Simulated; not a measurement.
Two isomers of CH6BClSn: A = `B[CH2][SnH2][Cl]`, B = `ClB[CH2][SnH3]`.

Computed with an electronic-structure code on PBE0-D4/def2-TZVP structures; ΔE is electronic, products minus reactants. CBS: MP2 limit from def2 TZ/QZ plus the TZ coupled-cluster correction, frozen cores. DFT in def2-TZVPP. B3LYP here is the variant with VWN-RPA as its local correlation; programs differ in this. def2 core potentials past Kr. For Sn outer-core shells are correlated without core-valence functions, which leaves a few kJ/mol of doubt a bond. One conformer a species, not always the lowest.

Which isomer does CCSD(T)/CBS put lower? Give the gap. (Best estimate.)

Computed: B, by 0.2 kcal/mol. So small a gap doesn't settle the order.

Give E(B) − E(A) in kcal/mol with B3LYP, B2PLYP, CCSD/def2-TZVPP, ωB97M-V, r2SCAN-D4, CCSD(T)/def2-TZVPP, HF/def2-TZVPP. (An estimate is asked.)

The calculation gave: B3LYP -0.7, B2PLYP -1.1, CCSD/def2-TZVPP -2.0, ωB97M-V -1.5, r2SCAN-D4 -1.7, CCSD(T)/def2-TZVPP -2.4, HF/def2-TZVPP 1.5. The order is the other way round with HF/def2-TZVPP.

Largest T1 diagnostic: 0.012.

In def2-TZVPP, CCSD(T) changes the Hartree–Fock value by −4.0 kcal/mol (the triples alone add −0.4 kcal/mol) and MP2 changes it by −3.7 kcal/mol.

Wall times of runs on species here (10 atoms): PBE0-D4/def2-TZVPP single point (2 runs), 2.9 to 3.1 s each; CCSD(T)/def2-TZVPP single point (2 runs), 2.5 to 2.7 min each. They ran on 4 threads of Arm Neoverse V1. The hosts were shared, so the times are rough. The program was a development build.
